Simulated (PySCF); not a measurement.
**Question.** Give a GFN2-xTB geometry of `O=[N+]([O-])c1ccccc1F`.

**Answer.** 
Z-matrix in Å and degrees, rows numbered from 1:
```
O 
N   1  1.2120
O   2  1.2070  1  125.28
C   2  1.4480  1  116.52  3   179.05
C   4  1.3918  2  118.43  1   -20.76
C   5  1.3802  4  120.37  2  -178.77
C   6  1.3876  5  119.89  4    -0.42
C   7  1.3832  6  120.40  5    -0.36
C   8  1.3857  7  119.69  6     0.76
F   9  1.3330  4  121.21  2    -2.71
H   5  1.0795  4  118.13  2     1.10
H   6  1.0781  5  119.83  4   179.52
H   7  1.0788  6  120.08  5   179.92
H   8  1.0783  7  121.60  6  -179.20
```

N2 (nitro nitrogen) is planar (angles 125.3°, 118.2° and 116.5°, sum 360.0°, 0.01 Å off the plane of its three neighbours). The 6-membered ring C4–C5–C6–C7–C8–C9 has internal angles of 119.3° to 120.4° (sum 720°, against 720° for a flat polygon); it is planar, 0.00 Å rms from its mean plane, widest ring torsion 1°. Of the pairs four or more bonds apart, O1···H11 is among the closest relative to their van der Waals radii: 2.37 Å, 87 % of the sum of Bondi's values.

Computed geometry: GFN2-xTB, gas phase.

Point group: C1 (no symmetry element, even within 0.4 Å). No GFN2-xTB frequencies stand behind this structure, so it isn't proved a minimum.

Time and hardware: the B3LYP/pcJ-1 indirect spin-spin coupling run behind this (14 atoms in its input) needed 65 s (wall time) on one thread (processor not recorded).
